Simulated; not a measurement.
Reaction (redistribution): `C[CH2][AlH][TeH]` + `[SiH3][SiH2]I` → `C[CH2][AlH][I]` + `[SiH3][SiH2][TeH]`

Computed with an electronic-structure code on PBE0-D4/def2-TZVP structures; ΔE is electronic, products minus reactants. CBS: MP2 limit from def2 TZ/QZ plus the TZ coupled-cluster correction, frozen cores. DFT in def2-TZVPP. B3LYP here is the variant with VWN-RPA as its local correlation; programs differ in this. Elements past krypton have def2 core potentials. For I, Te outer-core shells are correlated without core-valence functions, which leaves a few kJ/mol of doubt a bond. One conformer a species, not always the lowest.

`C[CH2][AlH][TeH]`:

Z-matrix (Å, degrees):
```
C
C 1 1.525
H 1 1.093 2 111.6
H 1 1.094 2 111.9 3 120.2
H 1 1.093 2 111.6 3 -119.6
Al 2 1.957 1 117.8 3 59.8
H 2 1.098 1 110.5 3 -177.8
H 2 1.098 1 110.5 3 -62.7
Te 6 2.532 2 121.6 1 -0.1
H 6 1.586 2 123.3 1 179.9
H 9 1.658 6 91.4 2 -0.0
```

`[SiH3][SiH2]I`:

Z-matrix (Å, degrees):
```
Si
Si 1 2.335
H 1 1.485 2 109.1
H 1 1.488 2 110.3 3 120.1
H 1 1.485 2 109.0 3 -119.7
I 2 2.450 1 107.7 3 59.9
H 2 1.485 1 112.4 3 -58.4
H 2 1.485 1 112.4 3 178.3
```

`C[CH2][AlH][I]`:

Cartesian coordinates in Å:
```
C -0.516 -1.200 0.228
C -0.665 0.277 -0.121
Al 0.960 1.349 -0.230
I 3.152 0.280 0.246
H -0.028 -1.338 1.196
H -1.485 -1.706 0.273
H 0.096 -1.728 -0.508
H -1.183 0.399 -1.083
H -1.318 0.783 0.604
H 0.986 2.885 -0.606
```

`[SiH3][SiH2][TeH]`:

```xyz
9

Si    0.046    0.801    1.405
Si   -0.498   -0.368   -0.545
Te    1.655   -0.794   -1.742
H    -1.186    1.095    2.184
H     0.716    2.081    1.053
H     0.967   -0.014    2.240
H    -1.170   -1.653   -0.216
H    -1.414    0.434   -1.398
H     0.884   -1.583   -2.981
```

| level | ΔE (kJ/mol) | difference from CCSD(T)/CBS |
| --- | --- | --- |
| PBE-D4 | -9.3 | 0.8 |
| r2SCAN-D4 | -10.7 | -0.6 |
| PBE0-D4 | -10.5 | -0.4 |
| B3LYP-D4 | -10.8 | -0.7 |
| B2PLYP | -10.8 | -0.7 |
| r2SCAN | -10.7 | -0.6 |
| PBE0 | -10.5 | -0.4 |
| B3LYP | -10.7 | -0.6 |
| MP2/def2-TZVPP | -11.0 | -0.9 |
| SCS-MP2/def2-TZVPP | -11.0 | -0.9 |
| CCSD/def2-TZVPP | -11.3 | -1.2 |
| HF/def2-QZVPP | -12.9 | -2.8 |
| MP2/def2-QZVPP | -10.6 | -0.5 |
| HF/CBS(def2) | -12.9 | -2.8 |
| MP2/CBS(def2) | -10.3 | -0.2 |
| CCSD/CBS(def2) | -10.7 | -0.6 |
| CCSD(T)/CBS | -10.1 | 0 |

Largest T1 diagnostic among the species: 0.012.

CCSD(T)/CBS has its own doubt, a few kJ/mol and more with outer-core shells, so smaller differences from it don't rank the levels.

Wall times of runs on species here (8 to 11 atoms): PBE-D4/def2-TZVPP single point (4 runs), 2.3 to 3.8 s each on 2 to 4 threads; PBE0-D4/def2-TZVPP single point (4 runs), 2.5 to 4.6 s each on 2 to 4 threads; r2SCAN-D4/def2-TZVPP single point (4 runs), 4.3 to 7.5 s each on 2 to 4 threads; MP2/def2-QZVPP single point (4 runs), 19 to 25 s each on 2 to 4 threads; CCSD(T)/def2-TZVPP single point (4 runs), 1.8 to 3 min each on 2 to 4 threads; PBE0-D4/def2-TZVP vibrational analysis (2 runs), 2.3 to 3.1 min each on 2 threads. They ran on Arm Neoverse V1 or Arm Neoverse V2. The hosts were shared, so the times are rough. The program was a development build.
